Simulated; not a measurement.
`[F][SnH]([F])[O][SiH3]` + H₂O → `[OH][SnH]([F])[F]` + silanol at 298.15 K and 1 bar (formal hydrolysis of the Sn–O bond).

Computed with an electronic-structure code on PBE0-D4/def2-TZVP structures; ΔE is electronic, products minus reactants. CCSD(T)/CBS adds triple-zeta CCSD(T) − MP2 to the extrapolated MP2 energy (def2 sets, frozen cores). This one scheme is used for every species. Elements past krypton have def2 core potentials. For Sn outer-core shells are correlated without core-valence functions, which leaves a few kJ/mol of doubt a bond. One conformer a species, not always the lowest.

```json
{"species": "`[F][SnH]([F])[O][SiH3]`", "CCSD(T)/CBS energy (Eh)": "-780.38706", "H − E (kJ/mol)": "129.9", "S (J/(mol·K))": "403.7"}
{"species": "H₂O", "CCSD(T)/CBS energy (Eh)": "-76.37941", "H − E (kJ/mol)": "66.4", "S (J/(mol·K))": "188.7"}
{"species": "`[OH][SnH]([F])[F]`", "CCSD(T)/CBS energy (Eh)": "-490.06891", "H − E (kJ/mol)": "81.4", "S (J/(mol·K))": "333.4"}
{"species": "`O[SiH3]`", "CCSD(T)/CBS energy (Eh)": "-366.69042", "H − E (kJ/mol)": "113.5", "S (J/(mol·K))": "257.8"}
```

H − E and S are ideal-gas, rigid-rotor, harmonic terms from PBE0-D4/def2-TZVP, for one conformer and one mirror image of each species. 1 Eh = 2625.50 kJ/mol, R = 8.31446 J/(mol·K).

By hand: ΔE, ΔH, ΔS and ΔG.

ΔE = (-490.06891) + (-366.69042) − (-780.38706) − (-76.37941) = 0.00714 Eh = 18.7 kJ/mol. Δ(H − E) = 81.4 + 113.5 − 129.9 − 66.4 = -1.4, so ΔH = 17.3 kJ/mol. ΔS = 333.4 + 257.8 − 403.7 − 188.7 = -1.2 J/(mol·K). ΔG = 17.3 − 298.15 × (-1.2)/1000 = 17.7 kJ/mol.

By hand: the equilibrium constant, and the temperature at which ΔG would vanish if ΔH and ΔS stayed fixed.

log₁₀ K = −ΔG/(RT ln 10) = -3.1. ΔH and −TΔS have one sign here, so there is no such temperature.

The number of gas molecules stays the same, so ΔS is small and ΔH decides. A doubt of 5 kJ/mol in ΔE shifts log₁₀ K by 0.9 here. Other conformers and mirror images would add mixing entropy, several J/(mol·K) or more a flexible species. Modes under 60 cm⁻¹, often nearly free rotors, make the harmonic entropy too high. These are equilibria of isolated gas molecules and say nothing of rates. Largest T1 diagnostic: 0.015 (customary marks: 0.02 for closed shells, 0.045 for open ones).

ΔS is within the doubt of such terms, so its sign, and with it that verdict, could turn.

Wall-clock times of runs on species here (3 to 9 atoms): PBE0-D4/def2-TZVP relaxation (4 runs), 0.8 to 48 s each; PBE0-D4/def2-TZVP vibrational analysis (4 runs), 0.8 to 77 s each. They ran on 2 to 4 threads (processor not recorded). The program was a development build.
